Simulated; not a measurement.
A set of 12 reactions (substitution), with CCSD(T)/CBS values in kJ/mol:

| reaction | ΔE |
| --- | --- |
| `F/C=C\C=C(F)F` + H–F → `FC=C(F)F` + `C=CF` | 108.3 |
| `CC1(C=O)CO1` + `[OH][GeH2][OH]` → `C[O][GeH2][OH]` + `O=CC1CO1` | 83.0 |
| `C/N=C\CN` + CH₃SH → `CSCN` + `C=NC` | -2.8 |
| `C[N]([SiH2]Cl)[GeH2][Cl]` + `N[SiH2][SiH3]` → `CN[SiH2][SiH3]` + `Cl[SiH2][NH][GeH2][Cl]` | 3.9 |
| `BC[O][AlH][Cl]` + `OBS` → `BCSBO` + `[OH][AlH][Cl]` | -80.0 |
| `C[O][In]([F])[SH]` + `N[CH2][SnH3]` → `CN[CH2][SnH3]` + `[OH][In]([F])[SH]` | -39.7 |
| `C[SiH]1C=CS1` + `N[SiH2][GaH2]` → `CN[SiH2][GaH2]` + `C1=CS[SiH2]1` | 89.0 |
| `C#CCBCC` + `CC(O)F` → `C#COC(C)F` + `CBCC` | 87.7 |
| `N#CC1=CCC=C1` + `BCO` → `BCOC#N` + `C1=CCC=C1` | 75.6 |
| `CCB(C)F` + `C1NCS1` → `CN1CSC1` + `CB(C)F` | 2.4 |
| `C[CH2][AlH][CH2]N` + `[OH][InH2]` → `NC[O][InH2]` + `C[CH2][AlH2]` | 41.0 |
| `C#CCOCF` + `[OH][GeH2][SiH3]` → `C#C[O][GeH2][SiH3]` + `COCF` | 53.7 |

Calculated with an electronic-structure code (gas phase, PBE0-D4/def2-TZVP geometries, no zero-point term in ΔE). CBS: MP2 limit from def2 TZ/QZ plus the TZ coupled-cluster correction, frozen cores. This one scheme is used for every species. Double bonds are as drawn, so ΔE can hold a change between cis and trans. DFT in def2-TZVPP. B3LYP here is the variant with VWN-RPA as its local correlation; programs differ in this. Elements past krypton have def2 core potentials. For Ga, Ge, In, Sn outer-core shells are correlated without core-valence functions, which leaves a few kJ/mol of doubt a bond. Scalar relativity is left out up to krypton. One conformer a species, not always the lowest. Close contacts that the SMILES don't draw, and that count in the energies: S···B 2.14 Å in `BCSBO`; O···B 1.68 Å in `BCO`.

Problem. Give the mean, mean absolute and largest difference (level minus CCSD(T)/CBS, kJ/mol) for: PBE-D4, r2SCAN-D4, PBE0-D4, B3LYP-D4, ωB97X-V, ωB97M-V, PBE, r2SCAN, MP2/def2-TZVPP, CCSD/def2-TZVPP, CCSD(T)/def2-TZVPP, HF/def2-QZVPP, MP2/def2-QZVPP, MP2/CBS(def2). (Estimate.)

Solution. The program gave:
| level | mean | mean absolute | largest |
| --- | --- | --- | --- |
| PBE-D4 | -4.8 | 5.1 | -15.7 |
| r2SCAN-D4 | -3.4 | 4.2 | -12.3 |
| PBE0-D4 | -3.4 | 3.4 | -13.2 |
| B3LYP-D4 | -4.6 | 8.0 | 16.2 |
| ωB97X-V | -4.0 | 7.0 | -15.8 |
| ωB97M-V | -2.6 | 4.0 | -13.3 |
| PBE | -5.4 | 5.8 | -13.6 |
| r2SCAN | -3.7 | 4.5 | -11.8 |
| MP2/def2-TZVPP | 1.4 | 4.7 | 11.4 |
| CCSD/def2-TZVPP | -1.1 | 4.2 | 12.9 |
| CCSD(T)/def2-TZVPP | -1.0 | 2.3 | -4.8 |
| HF/def2-QZVPP | -6.6 | 18.3 | 52.6 |
| MP2/def2-QZVPP | 2.0 | 5.6 | 13.4 |
| MP2/CBS(def2) | 2.4 | 6.4 | 15.0 |

The largest T1 diagnostic in the set is 0.017, for `[OH][InH2]` (customary mark 0.02).

CCSD(T)/CBS is a level of theory with its own doubt, and the functionals carry their triple-zeta basis error, so these figures describe this set and don't rank the functionals.

Wall times of runs on species here (2 to 15 atoms): PBE-D4/def2-TZVPP single point (48 runs), 0.2 to 16 s each on 2 to 4 threads, plus one NVIDIA H100 GPU for 2 of the runs; B3LYP-D4/def2-TZVPP single point (48 runs), 0.25 to 26 s each on 2 to 4 threads, plus one NVIDIA H100 GPU for 2 of the runs; B97M-V/def2-TZVPP single point (35 runs), 0.45 to 19 s each on 2 to 4 threads; CCSD(T)/def2-QZVPP single point (6 runs), 0.75 s to 3.2 min each on 2 to 4 threads, plus one NVIDIA H100 GPU for 3 of the runs; PBE0-D4/def2-TZVP relaxation (48 runs), 0.76 s to 3.4 min each on 2 to 4 threads, plus one NVIDIA H100 GPU for 3 of the runs; PBE0-D4/def2-TZVP vibrational analysis (34 runs), 1.2 s to 4.6 min each on 2 to 4 threads, plus one NVIDIA H100 GPU for one of the runs. They ran on various AMD EPYC, Arm Neoverse and Intel Xeon processors (where recorded). Some hosts and some GPUs were shared with other jobs. The program was a development build.
